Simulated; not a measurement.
All-electron atom: Lu8+ in [Kr] 4d10 4f10 5s1 5p6 (not the ground configuration).

Method: scalar-relativistic Kohn-Sham, r2SCAN, spin-polarised, spherical densities, finite nucleus; open shells are filled with parallel spins first (spin-orbit coupling, left out, can overturn this in heavy ions); meta-GGA in the generalised Kohn-Sham scheme; Fermi nuclear charge, rms radius 5.37 fm; computed with a radial shooting solver on a logarithmic mesh with Libxc functionals.

Energy parts (hartree):
part                       energy
total                 -14543.0613
kinetic                15889.9237
electron-nucleus      -35484.6154
Hartree                 5346.4765
exchange-correlation    -294.8461

Orbitals (lengths in bohr, moments of r in powers of bohr; <r^-3> diverges for s and p1/2):
orbital	occ.	eigenvalue (hartree)	<r^4>	<r>	<r^-3>
1s up	1	-2332.339	7.082e-07	0.01932	-
1s down	1	-2332.333	7.082e-07	0.01932	-
2s up	1	-402.6938	0.0001082	0.08183	-
2s down	1	-402.6900	0.0001082	0.08183	-
2p up	3	-354.8499	0.00008366	0.07293	16860
2p down	3	-354.8452	0.00008364	0.07293	16860
3s up	1	-96.20827	0.004017	0.2125	-
3s down	1	-96.08938	0.004004	0.2123	-
3p up	3	-81.78197	0.004287	0.2122	3706
3p down	3	-81.66235	0.004271	0.2121	3713
3d up	5	-64.41855	0.003349	0.1927	482.2
3d down	5	-64.32580	0.003331	0.1924	483.3
4s up	1	-23.96532	0.09339	0.4748	-
4s down	1	-23.73684	0.09347	0.4750	-
4p up	3	-19.16496	0.1219	0.5024	861.0
4p down	3	-18.94062	0.1220	0.5026	857.8
4d up	5	-12.87176	0.1752	0.5358	96.90
4d down	5	-12.64673	0.1760	0.5363	96.48
5s up	1	-7.00467	2.187	1.058	-
5s down	0	-6.84282	2.298	1.070	-
4f up	7	-5.88010	0.3943	0.6039	17.08
4f down	3	-5.65377	0.4168	0.6090	16.92
5p up	3	-5.63451	3.332	1.171	164.7
5p down	3	-5.50966	3.527	1.188	156.4

The highest occupied level is 5p down at -149.93 eV. The configuration is held as typed, so some empty levels lie below it. The density falls to 0.001 e/bohr^3 at r = 2.52 bohr. Summed over all electrons, <r^2> = 21.48 bohr^2, which gives a Langevin (diamagnetic) susceptibility term of -17 x 10^-6 cm^3/mol. Spin moment in Bohr magnetons: 5. The electron density at the nucleus is 1.176e+06 e/bohr^3 (large components only). The spin density at the nucleus is 734.9 e/bohr^3 (1s 3.6, 2s 0.5, 3s -24.5, 4s 13.0, 5s 742.3).

The run behind this took 0.31 s of wall time on one thread (processor not recorded).
